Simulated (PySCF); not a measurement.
A mixed set of molecules.

All values: wB97X-D/def2-SVPD (PySCF) at GFN2-xTB geometries, gas phase, one conformer each. Core orbitals are frozen in the response; Δα² is half the sum of the squared differences of the principal polarisabilities.

Question: Rank by mean static polarisability, lowest first.
A. `[P@H](CC)(=O)C=C`
B. `Cc1c(nncn1)C=C`
C. `C1=NN=CC(C2CC2)=N1`
D. `CC[Si@H](S)S[SiH2]N`

Answer: A (11.11 Å³), C (12.75 Å³), B (13.64 Å³), D (18.62 Å³).

Question: Rank by HOMO energy, lowest first.
A. `S([Si@@H](S)CC)[SiH2]N`
B. `n1nc(C=C)c(C)nc1`
C. `C=C[P@H](=O)CC`

Answer: C (-9.66 eV), A (-9.01 eV), B (-8.64 eV).

All values together:

```
             SMILES      formula  μ (D)  HOMO (eV)  LUMO (eV)  α (Å³)  Δα (Å³)  electrons  α per electron (Å³)
     C#Cc1nnn(C)c1C       C6H7N3   5.39      -8.60       1.44   13.50     9.31         64                0.211
    c1nncc(C2CC2)n1       C6H7N3   3.98      -8.71      -0.18   12.75     6.69         64                0.199
     C=C[P@H](=O)CC       C4H9OP   3.91      -9.66       1.10   11.11     4.49         56                0.198
       C=Cc1nncnc1C       C6H7N3   3.28      -8.64      -0.39   13.64     8.88         64                0.213
CC[Si@H](S)S[SiH2]N  C2H11NS2Si2   1.85      -9.01       1.58   18.62     5.58         90                0.207
```

Conformers: `[cH:1]1[n:2][n:3][cH:4][c:5]([CH:6]2[CH2:7][CH2:8]2)[n:9]1` with C4–C5–C6–C7 -145°; `[CH2:1]=[CH:2][P@H:3](=[O:4])[CH2:5][CH3:6]` with C1–C2–P3–O4 3°, C2–P3–C5–C6 -175°; `[CH2:1]=[CH:2][c:3]1[n:4][n:5][cH:6][n:7][c:8]1[CH3:9]` with C1–C2–C3–N4 0°; `[CH3:1][CH2:2][Si@H:3]([SH:4])[S:5][SiH2:6][NH2:7]` with C1–C2–Si3–S4 -69°, C2–Si3–S4–H 42°, C2–Si3–S5–Si6 171°, Si3–S5–Si6–N7 59°, S5–Si6–N7–H -178° and 42°.

Run times: 5 timed runs behind this (TDDFT wB97X-D/def2-SVPD; inputs of 15 to 18 atoms) took 64 s to 2.3 min of wall time each (median 78 s), on one thread of Arm Neoverse N1 or Arm Neoverse V1 (where recorded). Some hosts were shared with other jobs, which can slow a run.
